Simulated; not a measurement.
Cost and result up the ladder for trans-Ni(NCS)2(en)2 (C6H16N6NiS2) (31 atoms). Total charge 0; triplet. Geometry: PBE-D4/def2-SVP.

Cartesian coordinates in Å:
```
C -0.175 -1.638 -2.304
C 0.831 1.953 1.873
C -2.073 2.121 -0.050
C -1.237 2.234 -1.324
C 2.092 -1.819 0.764
C 0.855 -2.710 0.850
N -0.936 -1.002 -1.620
N 0.504 0.794 1.901
N -2.083 0.717 0.397
N 0.116 1.721 -1.056
N 1.857 -0.766 -0.238
N -0.317 -1.878 1.176
Ni -0.131 -0.063 0.085
S 0.943 -2.474 -3.142
S 1.238 3.522 1.715
H -2.672 0.137 -0.217
H -2.429 0.641 1.360
H -3.093 2.528 -0.230
H -1.603 2.734 0.747
H -1.684 1.604 -2.121
H -1.239 3.289 -1.678
H 0.658 2.418 -0.508
H 0.615 1.547 -1.937
H 1.939 -1.162 -1.195
H 2.550 -0.015 -0.140
H 2.985 -2.443 0.534
H 2.264 -1.321 1.741
H 0.678 -3.182 -0.139
H 1.027 -3.526 1.586
H -0.290 -1.570 2.159
H -1.190 -2.392 1.012
```

The program on 2 threads of AMD EPYC 7R13 on a shared host and a share (18 GiB) of an NVIDIA H100 80GB HBM3. Times are rough, and most runs start from the orbitals of an earlier one. PBE0-D4/def2-TZVP serves as the yardstick here, not as an exact answer. Differences are given only for rows in sets of like size (and for xTB, whose basis is part of the method), since another set adds its own error. Binding counts from free atoms at the same level (C triplet, N quartet, Ni triplet, S triplet, H doublet; other spins of the atoms weren't run), without zero-point energy or a counterpoise term.

B3LYP takes the VWN-RPA correlation. Correlated methods freeze 27 core orbitals; core or outer-core shells of Ni are correlated, in sets that lack core-valence functions. The rows differ in basis, and correlated rows in double-zeta sets carry the largest basis error. Single mean-field runs in def2-TZVP are fitted with def2-universal-jkfit. No other spin state of charge 0 was run.

Run but left out: HF/STO-3G (⟨S²⟩ 3.02, where a pure state has 2.00).

Correlated methods converge slowly with the basis, most of all in double-zeta sets.

| level | functions | binding energy per atom (eV) | difference from PBE0-D4/def2-TZVP (eV) |
| --- | --- | --- | --- |
| B3LYP-D4/def2-TZVP | 587 | 4.06 | -0.02 |
| PBE0-D4/def2-SVP | 315 | 4.15 | – |
| PBE0-D4/def2-TZVP | 587 | 4.08 | 0.00 |
| PBE-D4/def2-SVP | 315 | 4.27 | – |
| PBE-D4/def2-TZVP (with forces) | 587 | 4.19 | 0.12 |
| MP2/def2-SVP | 315 | 3.92 | – |
| r2SCAN-D4/def2-TZVP | 587 | 4.07 | -0.01 |

Task: Estimate how long each takes.

Result: PBE-D4/def2-SVP 8 s; r2SCAN-D4/def2-TZVP 9.5 s; PBE-D4/def2-TZVP (with forces) 9.5 s; MP2/def2-SVP 9.5 s; B3LYP-D4/def2-TZVP 11 s; PBE0-D4/def2-TZVP 11 s; PBE0-D4/def2-SVP 13 s. On shared hardware such times vary by a factor of up to 3.
